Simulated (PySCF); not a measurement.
Isomers of C3H6Si. Gas-phase values, no solvent. One relaxed conformer stands for each flexible species; it need not be the lowest. Strings in code marks are SMILES. All members: neutral, multiplicity 1. Level: PBE-D3(BJ)/def2-TZVP (PySCF). Delta-SCF ions had no search for a lower state.  The removal energy is E(N − 1 electrons) − E(N electrons) at the parent's geometry; ε(HOMO) is measured against the vacuum level.

```tsv
species	−ε(HOMO) (eV)	vertical ionisation energy (Delta-SCF) (eV)
`C1=[SiH]CC1`	4.98	7.94
`CC=C=[SiH2]`	5.21	8.07
`C=C[SiH]=C` (C–C–Si–C torsion 2°)	5.26	8.12
`C=[Si]1CC1`	5.35	8.39
`[SiH3]C1=CC1`	6.20	9.32
`CC#C[SiH3]`	6.51	withheld
`C1=C[SiH2]C1`	6.56	9.66
```

Fit vertical ionisation energy (Delta-SCF) = a + b·x to the 6 complete rows by least squares, with x = −ε(HOMO) in eV. Give a, b and the rms residual, and predict the withheld value.

Means of the 6 rows: x̄ = 5.5933, ȳ = 8.5833 eV. Σ(x − x̄)² = 1.9959 and Σ(x − x̄)(y − ȳ) = 2.2805, so b = 1.143 and a = ȳ − b·x̄ = 2.190 eV. The rms residual is 0.065 eV. At x = 6.51 the line gives 9.63 eV. The run for `CC#C[SiH3]` gave 9.60 eV, so the line is off by 0.03 eV, within twice the rms residual.

Codes: PySCF.
